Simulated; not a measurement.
Mg I, configuration [Ne] 3s1.5 4s0.5 (fractional occupations, a model configuration). Method: Dirac Kohn-Sham, LDA (Slater exchange, Perdew-Wang correlation), spin-unpolarised, spherical densities, finite nucleus; Fermi nuclear charge, rms radius 3.057 fm; computed with a radial shooting solver on a logarithmic mesh with Libxc functionals.

Unscreened Slater integrals over Kohn-Sham orbitals (eV). Large and small components are both included. Empty in this configuration: 3p1/2.

integral,value
"F0(4s1/2,4s1/2)",2.5115
"F0(4s1/2,3s1/2)",3.2412
"G0(4s1/2,3s1/2)",0.16462
"F0(4s1/2,2p3/2)",3.4768
"G1(4s1/2,2p3/2)",0.060378
"F0(4s1/2,2p1/2)",3.4770
"G1(4s1/2,2p1/2)",0.060278
"F0(4s1/2,3p1/2)",3.1321
"G1(4s1/2,3p1/2)",0.39821
"F0(3s1/2,3s1/2)",8.2870
"F0(3s1/2,2p3/2)",11.113
"G1(3s1/2,2p3/2)",0.65615
"F0(3s1/2,2p1/2)",11.116
"G1(3s1/2,2p1/2)",0.65470
"F0(3s1/2,3p1/2)",6.8811
"G1(3s1/2,3p1/2)",4.1839
"F0(2p3/2,2p3/2)",36.503
"F2(2p3/2,2p3/2)",16.449
"F0(2p3/2,2p1/2)",36.566
"G2(2p3/2,2p1/2)",16.463
"F0(2p3/2,3p1/2)",8.3177
"G2(2p3/2,3p1/2)",0.33844
"F0(2p1/2,2p1/2)",36.629
"F0(2p1/2,3p1/2)",8.3194
"G0(2p1/2,3p1/2)",0.37131
"F0(3p1/2,3p1/2)",6.0019

The calculation behind this needed 0.08 s (wall time) on one thread of Arm Neoverse V2. The host was shared with other jobs, which can slow a run.
